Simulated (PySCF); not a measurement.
Finite-field polarisability of Br- (bromine, charge -1)

[Kr], closed-shell 1S. All numbers are calculated (PySCF 2.14, the spin-free X2C one-electron Hamiltonian (Gaussian nucleus), in x2c-TZVPPall with one added diffuse shell each of s, p, d type (7s6p5d1f, 57 functions)). Frozen: [Ar] 3d10. Energy changes in a uniform field (μhartree):

| axis | F (au) | HF | MP2 | CCSD | CCSD(T) |
| --- | --- | --- | --- | --- | --- |
| x | 0.0023 | -98.138 | -104.761 | -104.221 | -106.111 |
| x | 0.0046 | -392.650 | -419.163 | -417.011 | -424.576 |

(1) Derive α along x at CCSD(T) from the two fields.

(2) And the mean polarisability at each level?

The polarisability of an anion needs two sets of diffuse s and p functions; this basis lacks them, so these values show the method and not the converged property.

## Answers

(1) With ΔE = −αF²/2 − γF⁴/24, α = −(16 ΔE(F) − ΔE(2F))/(6F²) = 40.11 bohr³.

(2) HF 37.10, MP2 39.60, CCSD 39.40, CCSD(T) 40.11 bohr³.
